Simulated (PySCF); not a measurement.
## Nonlinear optical response: 4-(methylsulfonyl)phenol (CS(=O)(=O)c1ccc(O)cc1, C$_{7}$H$_{8}$O$_{3}$S)

Geometry (Å), atoms numbered from 1 in this order:
```xyz
19

C     2.8596    0.5955   -0.1038
S     1.9633   -0.8847    0.3413
O     2.1255   -1.8321   -0.7599
O     2.3572   -1.2308    1.7053
C     0.2644   -0.3705    0.3756
C    -0.5145   -0.5052   -0.7711
C    -1.8456   -0.1077   -0.7414
C    -2.3967    0.4159    0.4358
O    -3.6765    0.8138    0.5170
C    -1.6067    0.5311    1.5885
C    -0.2790    0.1332    1.5589
H     2.5301    0.9344   -1.0938
H     3.9167    0.2960   -0.1295
H     2.6947    1.3634    0.6620
H    -0.0737   -0.9380   -1.6719
H    -2.4694   -0.2133   -1.6341
H    -4.1158    0.6717   -0.3288
H    -2.0633    0.9240    2.4985
H     0.3448    0.1884    2.4539
```

Computed with PySCF 2.14.0, quadratic response CAM-B3LYP/aug-cc-pVDZ first hyperpolarisability, Taylor convention, gas phase. Geometry: PBE0-D3(BJ)/def2-SVP.

(1) What is the first hyperpolarisability, and how does it disperse?

(2) Which lowest excitations, dipole and polarisabilities go with it?

## Answers

(1) In 10⁻³⁰ esu, Taylor convention; the vector part is βᵢ = ⅓ Σⱼ (βᵢⱼⱼ + βⱼᵢⱼ + βⱼⱼᵢ); β∥ is 3/5 of the vector part along the dipole, the dipole points from − to +:
| process | λ (nm) | β vector norm | β∥ | β HRS | depolarisation ratio |
| --- | --- | --- | --- | --- | --- |
| static β(0;0,0) | ∞ | 2.97 | 0.69 | 1.35 | 3.85 |
| second harmonic β(−2ω;ω,ω) | 1907 | 3.15 | 0.75 | 1.43 | 3.89 |
| Pockels β(−ω;ω,0) | 1907 | 3.03 | 0.71 | – | – |
| second harmonic β(−2ω;ω,ω) | 1064 | 3.64 | 0.92 | 1.64 | 3.98 |
| Pockels β(−ω;ω,0) | 1064 | 3.17 | 0.76 | – | – |

(2) S1 5.16 eV (f = 0.011); S2 5.68 eV (f = 0.179); S3 5.91 eV (f = 0.001); dipole 5.59 D; isotropic α 114.3 au static, 114.7 au at 1907 nm, 115.6 au at 1064 nm, 116.0 au at 953.5 nm, 120.0 au at 532 nm.

Time and hardware: the PySCF run behind this (19 atoms in its input) took 82 s of wall time on one thread of AMD EPYC 9R45, with a peak memory of 1.6 GiB. The host was shared, so the time is rough.
